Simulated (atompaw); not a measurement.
Plane-wave convergence, PAW (atompaw) potential for technetium (Tc)

```
Element                 : technetium (Tc)
Generator               : atompaw 4.2.0.5
Type                    : PAW
Functional              : PBE
Relativity              : scalar-relativistic
Frozen core             : [Ar] 3d10
Valence charge          : 15
Reference configuration : 4s2 4p6 4d5.5 5s1.5 5p0
Partial waves           : 4s (bound): rc 1.80 bohr; 5s (bound): rc 1.50 bohr; 4p (bound): rc 1.40 bohr; 5p (bound, empty): rc 2.35 bohr; 4d (bound): rc 1.40 bohr; 4d channel at 0.05 Ry: rc 2.35 bohr
Local potential         : bessel scheme, radius 1.95 bohr
Core correction         : smooth core density matched at 1.70 bohr
Augmentation charge     : besselshape compensation charge, radius 2.15 bohr; PAW radius 2.35 bohr; waves and projectors: custom polynom2 7 10 vanderbiltortho
```

The pseudo-atom Hamiltonian at the reference potential is diagonalised in spherical Bessel functions j_l(qr) that vanish at 20 bohr, with q² up to the cutoff. All-electron valence levels (Ry): 4s -5.2766, 5s -0.3378, 4p -3.2218, 5p -0.0868, 4d -0.4058.

Q: How do the lowest levels (Ry) of each channel move with the cutoff, and are there ghosts?

A:

| cutoff (Ry) | s #1 | s #2 | s #3 | p #1 | p #2 | d #1 | f #1 | f #2 | Σ f·Δε (mRy) |
| --- | --- | --- | --- | --- | --- | --- | --- | --- | --- |
| 8 | -5.0879 | -0.3039 | 0.0089 | -0.5739 | -0.0860 | -0.2478 | 0.1073 | 0.2271 | 17183.5 |
| 15 | -5.2681 | -0.3360 | 0.0053 | -3.1168 | -0.0866 | -0.3288 | 0.1073 | 0.2271 | 1072.5 |
| 25 | -5.2765 | -0.3377 | 0.0051 | -3.2194 | -0.0868 | -0.3969 | 0.1073 | 0.2271 | 62.4 |
| 35 | -5.2765 | -0.3377 | 0.0051 | -3.2201 | -0.0868 | -0.4008 | 0.1073 | 0.2271 | 36.7 |
| 50 | -5.2766 | -0.3378 | 0.0051 | -3.2208 | -0.0868 | -0.4024 | 0.1073 | 0.2271 | 23.6 |
| 70 | -5.2766 | -0.3378 | 0.0051 | -3.2211 | -0.0868 | -0.4028 | 0.1073 | 0.2271 | 19.7 |
| 100 | -5.2766 | -0.3378 | 0.0051 | -3.2213 | -0.0868 | -0.4033 | 0.1073 | 0.2271 | 16.1 |
| 140 | -5.2766 | -0.3378 | 0.0051 | -3.2214 | -0.0868 | -0.4036 | 0.1073 | 0.2271 | 13.7 |
| 180 | -5.2766 | -0.3378 | 0.0051 | -3.2216 | -0.0868 | -0.4045 | 0.1073 | 0.2271 | 7.2 |
| 260 | -5.2766 | -0.3378 | 0.0051 | -3.2217 | -0.0868 | -0.4052 | 0.1073 | 0.2271 | 2.4 |
| 400 | -5.2766 | -0.3378 | 0.0051 | -3.2218 | -0.0868 | -0.4056 | 0.1073 | 0.2271 | 0.0 |

Result: no extra level below or beside the all-electron valence levels (s, p, d, f tested); 10 mRy is reached at 180 Ry and 1 mRy at over 300 Ry.

Run time: the atompaw run behind this needed 3.5 s on one thread (processor not recorded).
